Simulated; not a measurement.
All-electron atom: Es2+ in [Rn] 5f11 7s(up 0, down 0) (the NIST ground configuration).

Calculated with a radial shooting solver on a logarithmic mesh with Libxc functionals: scalar-relativistic Kohn-Sham, SCAN, spin-polarised, spherical densities, finite nucleus; open shells are filled with parallel spins first (spin-orbit coupling, left out, can overturn this in heavy ions); meta-GGA in the generalised Kohn-Sham scheme; Fermi nuclear charge, rms radius 5.85 fm (estimated from 0.836 A^(1/3) + 0.57 fm).

Energy parts (eV):
| part | energy |
|---|---|
| total | -919714.04 |
| kinetic | 1117734.96 |
| electron-nucleus | -2360149.35 |
| Hartree | 337428.71 |
| exchange-correlation | -14728.36 |

Orbitals (lengths in bohr, moments of r in powers of bohr; r(max) is where P^2 peaks):
| orbital | occ. | eigenvalue (eV) | r(max) | <r^4> |
|---|---|---|---|---|
| 1s down | 1 | -139144.8 | 0.007062 | 1.313e-07 |
| 1s up | 1 | -139144.8 | 0.007062 | 1.313e-07 |
| 2s up | 1 | -26828.66 | 0.04294 | 0.00001727 |
| 2s down | 1 | -26828.63 | 0.04294 | 0.00001727 |
| 2p up | 3 | -21663.87 | 0.03756 | 0.00001708 |
| 2p down | 3 | -21663.84 | 0.03756 | 0.00001708 |
| 3s up | 1 | -6957.215 | 0.1221 | 0.0006065 |
| 3s down | 1 | -6956.866 | 0.1221 | 0.0006065 |
| 3p up | 3 | -5542.983 | 0.1268 | 0.0007703 |
| 3p down | 3 | -5542.574 | 0.1268 | 0.0007702 |
| 3d up | 5 | -4448.114 | 0.1042 | 0.0006033 |
| 3d down | 5 | -4447.741 | 0.1042 | 0.0006032 |
| 4s up | 1 | -1865.054 | 0.2712 | 0.01179 |
| 4s down | 1 | -1864.763 | 0.2713 | 0.01179 |
| 4p up | 3 | -1403.210 | 0.2932 | 0.01703 |
| 4p down | 3 | -1402.962 | 0.2933 | 0.01702 |
| 4d up | 5 | -984.1861 | 0.2958 | 0.02103 |
| 4d down | 5 | -983.8795 | 0.2959 | 0.02101 |
| 4f up | 7 | -559.1297 | 0.2539 | 0.02171 |
| 4f down | 7 | -558.6318 | 0.2539 | 0.02167 |
| 5s up | 1 | -438.4412 | 0.5536 | 0.1953 |
| 5s down | 1 | -436.9092 | 0.5532 | 0.1947 |
| 5p up | 3 | -291.6184 | 0.6197 | 0.3271 |
| 5p down | 3 | -289.6962 | 0.6188 | 0.3275 |
| 5d up | 5 | -148.7651 | 0.6902 | 0.6327 |
| 5d down | 5 | -146.7142 | 0.6890 | 0.6379 |
| 6s up | 1 | -72.7819 | 1.168 | 4.934 |
| 6s down | 1 | -71.9126 | 1.165 | 4.943 |
| 6p up | 3 | -39.7696 | 1.421 | 13.20 |
| 6p down | 3 | -38.7992 | 1.425 | 13.57 |
| 5f up | 7 | -19.8553 | 0.8483 | 5.519 |
| 5f down | 4 | -18.1098 | 0.8520 | 6.232 |

The highest occupied level is 5f down at -18.110 eV. The electron density at the nucleus is 1.255e+07 e/bohr^3 (large components only). Spin moment in Bohr magnetons: 3. The density falls to 0.001 e/bohr^3 at r = 3.52 bohr. Summed over all electrons, <r^2> = 53.32 bohr^2, which gives a Langevin (diamagnetic) susceptibility term of -42.2 x 10^-6 cm^3/mol. The spin density at the nucleus is -58.95 e/bohr^3 (1s -0.02, 2s -3.35, 3s -15.11, 4s 15.29, 5s -58.63, 6s 2.87).

Empty levels of this run are not shown, since the potential may be unsettled where no density lies.

Cost: the calculation behind this needed 0.49 s on one thread (processor not recorded).
